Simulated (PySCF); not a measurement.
**Telling isomers of C$_{5}$H$_{6}$N$_{2}$ apart by NMR**

Method: GIAO PBE0/pcSseg-1 shieldings, PBE0-D3(BJ)/def2-SVP geometry, spin–spin couplings from B3LYP/pcJ-1 (spin–dipole term left out of most H,H and C,H couplings), in PySCF 2.14 (one computed conformer, no relativistic terms, no solvent, equivalent nuclei averaged).

Referencing at the same level of theory: ¹H (31.27 ppm), ¹³C (184.41 ppm) vs TMS. Multiplet labels drop J under 1 Hz and among equivalent protons, and merge close values. Unscaled 3J(H,H) run several per cent high. Shifts are as computed. Against solution values, carbons near 30 ppm lie about +2 ppm off and those near 130 ppm about +5 ppm. Of 1313 compounds with measured shifts, 239 miss one by over three times the rms of a fit or turn the order of signals round; such compounds aren't used in these exercises. OH and NH positions are gas-phase values without hydrogen bonding to other molecules.

(1) Tabulate the signals of `Nc1ccccn1`, `Nc1cccnc1` and their relative energies.

(2) What is the quickest way to tell Nc1ccccn1 from Nc1cccnc1?

Results:

(1) 
```tsv
SMILES	carbon types	δC	δH	E rel. (kcal/mol)
Nc1ccccn1	1×C 4×CH	161.3, 155.1, 143.0, 116.9, 108.6	8.18 (ddd, 1H), 7.41 (ddd, 1H), 6.47 (dd, 1H), 6.21 (dd, 1H), 3.82 (br s, 2H)	0.0
Nc1cccnc1	1×C 4×CH	146.2, 143.7, 139.6, 128.6, 122.0	8.11 (d, 1H), 8.08 (dd, 1H), 6.96 (dd, 1H), 6.73 (ddd, 1H), 3.01 (br s, 2H)	7.0
```

Energies are electronic energies at PBE0/pcSseg-1 on these geometries, without zero-point or thermal terms, each for the one conformer computed, which needn't be the lowest.

(2) Both give the same number of carbon signals, with the same numbers of each carbon type, so the positions decide. The first has an aromatic carbon bearing nitrogen (C) at 161.3 ppm, the second an aromatic carbon bearing nitrogen (C) at 146.2 ppm.

Wall time of the runs with 13 atoms in the input: PBE0/pcSseg-1 NMR shielding (2 runs), 12 to 13 s each; B3LYP/pcJ-1 indirect spin-spin coupling (2 runs), 38 to 42 s each. They ran on one thread (processor not recorded). Each time covers all that its run computed.
